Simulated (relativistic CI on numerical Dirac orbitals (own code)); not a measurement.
Level scheme of Cn63+

Computed by Dirac-Coulomb-Breit CI, orbitals from a KLI potential per configuration, model QED, unscaled Slater integrals (own radial code, finite nucleus).

Configuration list (outside the closed core [Ar] 3d10): 4s²4p⁶4d¹⁰4f³, 4s²4p⁶4d⁹4f⁴, 4s²4p⁶4d¹⁰4f²5s, 4s²4p⁵4d¹⁰4f⁴, 4s²4p⁶4d¹⁰4f²5p, 4s²4p⁶4d¹⁰4f5s², 4s²4p⁴4d¹⁰4f⁵, 4s4p⁶4d¹⁰4f⁴, 4s²4p⁶4d⁹4f³5s, 4s²4p⁶4d¹⁰4f5s5p, 4s²4p⁶4d¹⁰4f²5d, 4s²4p⁶4d⁹4f²5s², 4s²4p⁶4d⁹4f³5p, 4s²4p⁶4d¹⁰4f5s5d, 4s²4p⁶4d¹⁰4f5p², 4s²4p⁶4d¹⁰4f²5f, 4s²4p⁶4d¹⁰4f²5g, 4p⁶4d¹⁰4f⁵, 4s²4p⁶4d¹⁰4f5p5d, 4s²4p⁵4d¹⁰4f³5s, 4s²4p⁶4d¹⁰4f²6s, 4s²4p⁵4d¹⁰4f²5s², 4s²4p⁶4d¹⁰4f5d², 4s²4p⁶4d¹⁰4f²6p, 4s²4p⁶4d¹⁰4f²6d, 4s²4p⁶4d¹⁰4f²6g, 4s4p⁶4d¹⁰4f²5s², 4s²4p⁶4d¹⁰4f²7s, 4p⁶4d¹⁰4f⁴5s. Levels of other configurations are missing.

The lowest level is 4s²4p⁶4d¹⁰4f³ ⁴I°9/2, with 54 % of that term; Hund's rules for 4s²4p⁶4d¹⁰4f³ give ⁴I° with J = 9/2, in agreement.

```
No.  Configuration  Term     J   E (Ry)    %  Next component (%)  Lifetime (s)
  1  4s²4p⁶4d¹⁰4f³   ⁴I°   9/2   0.0000   54              36 ²H°              
  2  4s²4p⁶4d¹⁰4f³   ²D°   3/2   0.7894   46              30 ⁴F°              
  3  4s²4p⁶4d¹⁰4f³   ²F°   5/2   1.3030   40              37 ⁴G°      2.02e-02
  4  4s²4p⁶4d¹⁰4f³   ⁴I°  11/2   3.0937   84              14 ²H°      9.22e-07
  5  4s²4p⁶4d¹⁰4f³   ²G°   9/2   3.4791   35              33 ⁴I°      1.58e-06
  6  4s²4p⁶4d¹⁰4f³   ²K°  13/2   3.7721   61              25 ⁴I°      2.19e-04
  7  4s²4p⁶4d¹⁰4f³   ⁴F°   5/2   3.8009   62              23 ²D°      1.64e-06
  8  4s²4p⁶4d¹⁰4f³   ²G°   7/2   3.8277   54              23 ⁴G°      5.76e-06
  9  4s²4p⁶4d¹⁰4f³   ⁴S°   3/2   3.8341   34              33 ⁴F°      1.74e-06
 10  4s²4p⁶4d¹⁰4f³   ²L°  15/2   4.1159   54              38 ²K°      2.90e-03
 11  4s²4p⁶4d¹⁰4f³   ⁴G°   7/2   4.2132   56              21 ²F°      1.33e-06
 12  4s²4p⁶4d¹⁰4f³   ⁴D°   5/2   4.4142   38              30 ²D°      1.43e-06
 13  4s²4p⁶4d¹⁰4f³   ⁴D°   1/2   4.4200   66              34 ²P°      2.06e-06
 14  4s²4p⁶4d¹⁰4f³   ⁴D°   3/2   4.4266   42              37 ²D°      3.99e-06
 15  4s²4p⁶4d¹⁰4f³   ²I°  11/2   4.4344   45              43 ²H°      3.45e-05
 16  4s²4p⁶4d¹⁰4f³   ²H°   9/2   4.7694   40              33 ²G°      6.24e-05
 17  4s²4p⁶4d¹⁰4f³   ²F°   7/2   5.9981   44              33 ⁴D°      8.94e-06
 18  4s²4p⁶4d¹⁰4f³   ⁴I°  13/2   6.4734   75              23 ²K°      5.92e-07
 19  4s²4p⁶4d¹⁰4f³   ²H°   9/2   6.8957   41              36 ⁴F°      7.22e-07
 20  4s²4p⁶4d¹⁰4f³   ⁴I°  15/2   6.9922   46              38 ²L°      1.29e-06
 21  4s²4p⁶4d¹⁰4f³   ²H°  11/2   7.0063   63              20 ⁴G°      1.27e-06
 22  4s²4p⁶4d¹⁰4f³   ⁴F°   7/2   7.0423   52              39 ²G°      7.83e-07
 23  4s²4p⁶4d¹⁰4f³   ⁴S°   3/2   7.1600   42              29 ²D°      7.73e-07
 24  4s²4p⁶4d¹⁰4f³   ²D°   5/2   7.3941   66              23 ⁴F°      1.24e-06
 25  4s²4p⁶4d¹⁰4f³   ⁴G°   9/2   7.3995   53              27 ²H°      8.04e-07
 26  4s²4p⁶4d¹⁰4f³   ²P°   1/2   7.5972   66              34 ⁴D°      1.24e-06
 27  4s²4p⁶4d¹⁰4f³   ²I°  11/2   7.5984   39              31 ⁴G°      1.45e-06
 28  4s²4p⁶4d¹⁰4f³   ²I°  13/2   7.6291   84              16 ²K°      2.20e-06
 29  4s²4p⁶4d¹⁰4f³   ²L°  17/2   7.7099  100                          2.41e-06
 30  4s²4p⁶4d¹⁰4f³   ²D°   3/2   7.8283   45              42 ⁴D°      6.94e-07
 31  4s²4p⁶4d¹⁰4f³   ²F°   5/2   7.9553   47              29 ⁴D°      5.86e-07
 32  4s²4p⁶4d¹⁰4f³   ⁴D°   7/2   8.1105   45              29 ²F°      1.05e-06
 33  4s²4p⁶4d¹⁰4f³   ²G°   9/2   8.4102   69              26 ²H°      1.89e-06
 34  4s²4p⁶4d¹⁰4f³   ²G°   7/2   8.7100   47              43 ²F°      1.74e-06
 35  4s²4p⁶4d¹⁰4f³   ²F°   5/2   9.6481   69              24 ²D°      1.15e-06
 36  4s²4p⁶4d¹⁰4f³   ⁴I°  15/2  10.0501   46              45 ²K°      5.95e-07
 37  4s²4p⁶4d¹⁰4f³   ²G°   9/2  10.4291   49              28 ⁴F°      5.77e-07
 38  4s²4p⁶4d¹⁰4f³   ²H°  11/2  10.7010   50              36 ⁴G°      5.73e-07
 39  4s²4p⁶4d¹⁰4f³   ²D°   3/2  10.7624   43              39 ²P°      5.61e-07
 40  4s²4p⁶4d¹⁰4f³   ²F°   5/2  11.6037   43              41 ²D°      5.62e-07
 41  4s²4p⁶4d¹⁰4f³   ²F°   7/2  12.0095   60              20 ²G°      4.47e-07
 42   4s²4p⁶4d⁹4f⁴    ⁴H   9/2  29.6558   21               16 ²H      9.81e-11
 43   4s²4p⁶4d⁹4f⁴    ⁴H   7/2  29.8963   21               19 ⁴G      1.17e-10
 44   4s²4p⁶4d⁹4f⁴    ⁴I  11/2  30.0821   19               18 ²I      2.10e-10
 45   4s²4p⁶4d⁹4f⁴    ⁴G   5/2  30.1744   24               18 ⁴F      1.20e-10
```

Energies count from the lowest computed level; ° marks odd parity; lifetimes are radiative, by E1, M1, E2, M2 decay to levels of this space only; some are left blank where a channel outside the calculation adds to the decay or the decay crosses a small, uncertain gap.

The mean weight of the leading LS term, summed over parents, in these 45 levels is 51 %, and that of the leading jj configuration (from the same eigenvectors) 98 %, so jj coupling describes them better and the LS labels are nominal.

At this charge energies of transitions that change n are usually good to better than 1 %, and those within a shell (Δn = 0) to a few per cent.

LS names give the leading component of a level, which can be under half, so a name can repeat, a term be missing and a line seem to break the LS rules.

The run behind this took 22 s of wall time on one thread (processor not recorded).
